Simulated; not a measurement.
Reactions of C4H12N2OW, SMILES `C[N]=[W]([CH3])(=[O])[N](C)C`.

Gas-phase electronic energies from the program, PBE0-D4/def2-TZVP geometries. CCSD(T)/CBS adds triple-zeta CCSD(T) − MP2 to the extrapolated MP2 energy (def2 sets, frozen cores). This one scheme is used for every species. Elements past krypton have def2 core potentials. For W outer-core shells are correlated without core-valence functions, which leaves a few kJ/mol of doubt a bond. One conformer a species, not always the lowest.

Question: Order these by ΔE at CCSD(T)/CBS, lowest first. (An estimate is asked.)
A. `C[N]=[W]([CH3])(=[O])[N](C)C` + `CNC` → `C[N]=[W](=[O])([N](C)C)[N](C)C` + CH₄
B. `C[N]=[W]([CH3])(=[O])[N](C)C` + H₂O → `C[N]=[W](=[O])([OH])[N](C)C` + CH₄
C. `C[N]=[W]([CH3])(=[O])[N](C)C` → `C[N]=[W]([CH3])(=[N]C)[O]C`
D. `C[N]=[W]([CH3])(=[O])[N](C)C` + NH₃ → `C[N]=[W]([NH2])(=[O])[N](C)C` + CH₄

Answer: B (-1.03 eV), A (-0.88 eV), D (-0.72 eV), C (+0.69 eV).

Largest T1 diagnostic: 0.019, for `C[N]=[W]([CH3])(=[O])[N](C)C`.

Wall times of runs on species here: PBE0-D4/def2-TZVP relaxation (9 runs), 0.8 s to 2.4 min each. They ran on 2 to 5 threads of AMD EPYC 7R13 (where recorded), plus one NVIDIA H100 GPU for 5 of the runs. Some shared hosts and GPUs; development build.
